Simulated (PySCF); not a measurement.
Partners of BeCl2

Gas-phase complexes of BeCl2, each in one structure from a short search with a few starts, optimised by PBE0-D3(BJ)/def2-SVPD; other ways of binding may lie lower. Energies in kcal/mol, PBE0-D3(BJ)/def2-TZVPD, counterpoise-corrected (PySCF): interaction is complex less parts frozen as they stand in it, binding adds what it costs to deform them. Contacts are written partner···BeCl2; electrostatic, Pauli and orbital are terms of the uncorrected same energy, whose rest is dispersion or correlation.

Frequency runs check all these structures; these show no clear imaginary mode.

Question: Order these partners of BeCl2 by binding energy, strongest first: LiCl, fluoromethane, LiF, ethylene, CuCl, NaCl.

Answer: LiF (-58.3), NaCl (-43.7), LiCl (-42.4), CuCl (-36.4), fluoromethane (-10.9), ethylene (-9.5).
```tsv
partner	contact	distance (Å)	binding	interaction	electrostatic	Pauli	orbital
LiF	F···Be	1.52	-58.3	-85.6	-111.5	88.0	-61.6
NaCl	Cl···Be	2.00	-43.7	-69.3	-78.3	67.3	-56.9
LiCl	Cl···Be	2.01	-42.4	-67.7	-78.0	71.0	-59.3
CuCl	Cl···Be	2.03	-36.4	-64.6	-105.2	117.5	-75.5
fluoromethane	F···Be	1.70	-10.9	-21.3	-35.8	41.9	-26.6
ethylene	C···Be	2.25	-9.5	-18.7	-26.7	35.5	-25.8
```

Time and hardware: 12 timed runs behind this (inputs of 5 to 9 atoms) needed 13 s to 6.8 min of wall time each (median 76 s), on one thread of Arm Neoverse V1 or Arm Neoverse V2. The hosts were shared with other jobs, which can slow a run.
